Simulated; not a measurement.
Breaking the In1–I4 bond in H2IIn (SMILES [InH2][I]) (multiplicity 1 held, fragments rigid). Energies count from the point at 2.700 Å.
Geometry at that point (charge 0, multiplicity 1):
```xyz
4

In    -0.726    -1.136     0.200
H     -0.070    -2.174     1.394
H     -2.119    -1.247    -0.793
I      0.713     1.114    -0.196
```

```csv
level,energy at R = 8.640 Å (kcal/mol),cost
U-HF/def2-SVP,58.75,-
R-MP2/def2-SVP,95.76,-
U-MP2/def2-SVP,75.68,-
R-SCS-MP2/def2-SVP,89.99,-
U-SCS-MP2/def2-SVP,74.02,-
U-CCSD/def2-SVP,72.55,-
R-CCSD(T)/def2-SVP,8.10,-
R-CCSDT/def2-SVP,74.85,-
R-CCSDT(Q)/def2-SVP,68.01,-
"CASSCF(6,4)/def2-SVP",66.99,-
"SC-NEVPT2 on CASSCF(6,4)/def2-SVP",75.33,×1
"FIC-NEVPT4(SD) on CASSCF(6,4)/def2-SVP",74.34,×1
"FIC-MRCISD on CASSCF(6,4)/def2-SVP",72.64,-
"FIC-MRCISD+Q on CASSCF(6,4)/def2-SVP",73.47,×1
```

The rows run from 8.10 (R-CCSD(T)/def2-SVP) to 95.76 kcal/mol (R-MP2/def2-SVP). Both ends are failures of the method on a closed-shell reference, not the bond's true energy: at this distance restricted CCSD(T) has turned over, its perturbative triples pulling the energy far too low, while restricted MP2 lies too high.

Restricted levels (R-, RO-) in cc, def2 and unpolarised 6-31G sets keep to the state of the molecule at rest. Unrestricted levels (U-) break spin symmetry where that is lower. Active spaces are followed from a long bond inwards. Levels need not reach the same state.

Frozen-core correlation. Filled d and f shells under p-block atoms count as core.

Doubts at one or more of the structures used: a spin-contaminated determinant (U-HF/def2-SVP, U-MP2/def2-SVP, U-SCS-MP2/def2-SVP, U-CCSD/def2-SVP); a restricted determinant that unrestricted orbitals would lower (R-MP2/def2-SVP, R-SCS-MP2/def2-SVP, R-CCSD(T)/def2-SVP, R-CCSDT/def2-SVP, R-CCSDT(Q)/def2-SVP); other coupled-cluster roots lie near (R-CCSD(T)/def2-SVP, R-CCSDT/def2-SVP, R-CCSDT(Q)/def2-SVP); T1 above 0.05 (R-CCSD(T)/def2-SVP, R-CCSDT/def2-SVP, R-CCSDT(Q)/def2-SVP); active orbitals that take no part (CASSCF(6,4)/def2-SVP, SC-NEVPT2 on CASSCF(6,4)/def2-SVP, FIC-NEVPT4(SD) on CASSCF(6,4)/def2-SVP, FIC-MRCISD on CASSCF(6,4)/def2-SVP, FIC-MRCISD+Q on CASSCF(6,4)/def2-SVP).

The values were computed with an electronic-structure code. Values without a source in brackets are computed. In def2 rows elements past Kr take small-core potentials, without spin–orbit coupling.

Costs are rough ratios of core time to FIC-NEVPT4(SD) on CASSCF(6,4)/def2-SVP (about 11 s over the structures, on one shared machine); a dash marks a level with no comparable run of its own.
